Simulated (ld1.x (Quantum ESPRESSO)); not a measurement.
## Cutoff test, lithium (Li), PAW

* Element: Li (Z = 3)
* Generator: ld1.x (Quantum ESPRESSO) 7.5
* Type: PAW
* Functional: PBE
* Relativity: non-relativistic
* Frozen core: none
* Valence charge: 3
* Reference configuration: 1s2 2s1 2p0
* Partial waves: 1s (bound): rcut 0.95, rcutus 1.20 bohr; 2s (bound): rcut 0.95, rcutus 1.20 bohr; 2p (bound, empty): rcut 3.65, rcutus 4.60 bohr; 2p channel at 2.1 Ry: rcut 3.65, rcutus 4.60 bohr
* Local potential: all-electron potential smoothed inside 2.25 bohr (lloc = -1)
* Core correction: none
* Augmentation charge: BG, radius 1.05 bohr

The pseudo-atom Hamiltonian at the reference potential is diagonalised in spherical Bessel functions j_l(qr) that vanish at 20 bohr, with q² up to the cutoff. All-electron valence levels (Ry): 1s -3.8109, 2s -0.2112, 2p -0.0801.

Task: How do the lowest levels (Ry) of each channel move with the cutoff, and are there ghosts?

Result:

```
cutoff (Ry)     s #1     s #2    s #3     p #1    p #2    d #1    d #2    f #1    f #2  Σ f·Δε (mRy)
          8  -3.4470  -0.1623  0.0160  -0.0801  0.0383  0.0439  0.1356  0.0982  0.2207         776.8
         15  -3.7189  -0.1741  0.0133  -0.0801  0.0383  0.0439  0.1356  0.0982  0.2207         221.2
         25  -3.7970  -0.1836  0.0111  -0.0801  0.0383  0.0439  0.1356  0.0982  0.2207          55.4
         45  -3.8106  -0.2030  0.0069  -0.0801  0.0383  0.0439  0.1356  0.0982  0.2207           8.8
         60  -3.8107  -0.2103  0.0053  -0.0801  0.0383  0.0439  0.1356  0.0982  0.2207           1.3
         90  -3.8109  -0.2111  0.0051  -0.0801  0.0383  0.0439  0.1356  0.0982  0.2207           0.1
        400  -3.8109  -0.2112  0.0051  -0.0801  0.0383  0.0439  0.1356  0.0982  0.2207           0.0
```

Result: no extra level below or beside the all-electron valence levels (s, p, d, f tested); 10 mRy is reached at 45 Ry and 1 mRy at 70 Ry.

Test run stopped at test 2 of 4 (negative rho).

Cost: the run behind this took 1 s of wall time on one thread (processor not recorded).
